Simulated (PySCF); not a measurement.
**Distorted geometries of [Hg(HCN)2]2+**

[Hg(HCN)2]2+ (singlet). PySCF 2.14.0, RKS B3LYP, Hg def2-SVP with ECP60, N def2-SVP, C def2-SVP, H def2-SVP; non-relativistic Hamiltonian with scalar-relativistic core potentials where named; density fitting; no spin-orbit coupling. Relaxed geometry:

```xyz
7

Hg    0.0000    0.0000    0.0000
N     0.0000    0.0000    2.0288
C     0.0000    0.0000    3.1781
H     0.0000    0.0000    4.2770
N     0.0000    0.0000   -2.0288
C     0.0000    0.0000   -3.1781
H     0.0000    0.0000   -4.2770
```

Question: Order these distorted geometries by energy above the relaxed one, lowest first.
A.
```xyz
7

Hg    0.0059    0.0749   -0.0416
N     0.0328    0.0102    2.0135
C     0.0070   -0.0658    3.1637
H    -0.0098    0.0450    4.3307
N     0.0090   -0.0273   -1.9508
C     0.0134   -0.0178   -3.2448
H    -0.0582   -0.0192   -4.2707
```
B.
```xyz
7

Hg    0.0421    0.0468   -0.0552
N     0.0806   -0.1605    2.0634
C     0.0699    0.0994    3.1665
H    -0.1050    0.0465    4.3312
N    -0.0680   -0.0216   -1.9541
C    -0.0384   -0.0449   -3.2253
H     0.0188    0.0343   -4.3264
```
C.
```xyz
7

Hg    0.0858   -0.0357   -0.0995
N     0.0272   -0.1354    2.0404
C    -0.1100    0.1643    3.1648
H     0.1100   -0.0406    4.2168
N     0.0835    0.0351   -1.9356
C    -0.0426    0.0533   -3.1714
H    -0.1539   -0.0411   -4.2155
```

Answer: B (1.30 eV), C (1.38 eV), A (1.41 eV).

Question: Which forces (eV/Å) act in the one that lies 1.30 eV up?

Answer: 
```
Hg    0.06  -0.64   3.73
N     0.24   0.59  -4.02
C    -0.85  -0.63   5.09
H     0.60   0.53  -2.15
N     0.20  -0.13 -13.65
C    -0.16   0.47  11.02
H    -0.09  -0.18  -0.02
```
Forces carry noise of the integration grid, about 0.01 to 0.03 eV/Å.

Timing: 4 timed runs behind this (inputs of 7 atoms) took 4 to 18 s of wall time each, on 2 threads of Arm Neoverse N1. The hosts were shared with other jobs, which can slow a run.
